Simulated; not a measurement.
cis-[Cr(NCS)2(acac)2]- (C₁₂H₁₄CrN₂O₄S₂⁻). Total charge -1; quartet. Geometry PBE-D4/def2-SVP; atoms count from 1.

```xyz
35

C     1.0418   -0.0625    3.5525
C     2.9883   -2.1421   -0.3972
C    -1.1894    1.9406    1.0223
C    -2.5783    2.4135    1.4046
C    -0.1260    2.8700    0.9688
C     1.1932    2.5346    0.5833
C     2.2508    3.6178    0.5133
C    -0.9103   -2.6871   -0.3616
C    -1.5349   -4.0063    0.0463
C    -0.8479   -2.3374   -1.7309
C    -0.3248   -1.1137   -2.2064
C    -0.3451   -0.8181   -3.6933
Cr    0.5871   -0.3192    0.4610
N     0.9121   -0.2746    2.3817
N     2.1510   -1.3943    0.0180
O    -1.0952    0.6934    0.7716
O     1.6027    1.3667    0.2768
O    -0.4776   -1.9784    0.6059
O     0.1843   -0.1955   -1.4818
S     1.2136    0.2165    5.1411
S     4.1301   -3.1476   -0.9594
H    -2.6478    3.5133    1.5023
H    -3.3092    2.0587    0.6497
H    -2.8622    1.9454    2.3702
H    -0.3427    3.9192    1.2123
H     1.8437    4.6309    0.6912
H     2.7473    3.5823   -0.4775
H     3.0336    3.4015    1.2697
H    -1.9856   -4.5517   -0.8041
H    -0.7538   -4.6412    0.5137
H    -2.3039   -3.8235    0.8240
H    -1.2560   -3.0459   -2.4648
H    -0.9017   -1.5760   -4.2763
H     0.7007   -0.7736   -4.0631
H    -0.7881    0.1842   -3.8639
```

Single mean-field runs in def2-TZVP are fitted with def2-universal-jkfit. No other spin state of charge -1 was run. Another isomer (quartet) lies 0.09 eV lower at PBE0-D4/def2-TZVP; other spin states weren't run for this one.

Question: Estimate the Mulliken populations of the heavy atoms from the PBE0/def2-TZVP orbitals of the program.

Answer: 
```csv
atom,charge (e),spin (α − β),d electrons
C1,0.01,0.05,–
C2,0.01,0.05,–
C3,0.45,0.01,–
C4,-0.40,0.00,–
C5,-0.46,0.01,–
C6,0.44,0.01,–
C7,-0.39,0.00,–
C8,0.44,0.01,–
C9,-0.39,0.00,–
C10,-0.46,0.01,–
C11,0.45,0.01,–
C12,-0.40,0.00,–
Cr13,0.20,3.13,4.40
N14,-0.01,-0.12,–
N15,-0.02,-0.12,–
O16,-0.36,-0.04,–
O17,-0.35,-0.04,–
O18,-0.35,-0.04,–
O19,-0.36,-0.04,–
S20,-0.39,0.06,–
S21,-0.39,0.06,–
```
Mulliken values and Mayer orders depend strongly on the basis.

Question: Where does the spin sit?

Answer: Summed by element: C 0.15, Cr 3.13, N -0.25, O -0.15, S 0.12, H 0.00, of 3 unpaired in all. Largest on single atoms: Cr13 3.13, N14 -0.12, N15 -0.12.

Question: And the Mayer bond orders between bonded heavy atoms (over 0.3)?

Answer: Cr13–N14 0.74 (1.95 Å); Cr13–N15 0.74 (1.95 Å); Cr13–O16 0.60 (1.99 Å); Cr13–O17 0.63 (1.98 Å); Cr13–O18 0.63 (1.98 Å); Cr13–O19 0.60 (1.99 Å); C1–N14 2.35 (1.20 Å); C1–S20 1.83 (1.62 Å); C2–N15 2.35 (1.20 Å); C2–S21 1.83 (1.62 Å); C3–C4 0.97 (1.52 Å); C3–C5 1.37 (1.41 Å); C3–O16 1.39 (1.28 Å); C5–C6 1.36 (1.41 Å); C6–C7 0.97 (1.52 Å); C6–O17 1.41 (1.27 Å); C8–C9 0.97 (1.52 Å); C8–C10 1.36 (1.41 Å); C8–O18 1.41 (1.27 Å); C10–C11 1.37 (1.41 Å); C11–C12 0.97 (1.52 Å); C11–O19 1.39 (1.28 Å).
